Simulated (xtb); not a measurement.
CaF (SMILES [F][Ca+]), charge +1, singlet, at a GFN2-xTB geometry (such geometries of metal compounds can be far from the true shape).

Input for xtb:
```
$ xtb mol.xyz --gfn 2 --chrg 1 --etemp 3000 --json

# file mol.xyz
2

Ca    -0.00000000    -0.00000000    -0.61305209
F      0.00000000     0.00000000     1.36233797
```

Problem. Estimate the HOMO-LUMO gap that GFN2-xTB in xtb returns for this input.

Solution. 1.67 eV

Problem. What total energy (a free energy at this electronic temperature) does GFN2-xTB give?

Solution. -4.7150 Eh

Problem. Give the partial charges in atom order at the level GFN2-xTB.

Solution. Ca1 0.99, F2 0.01
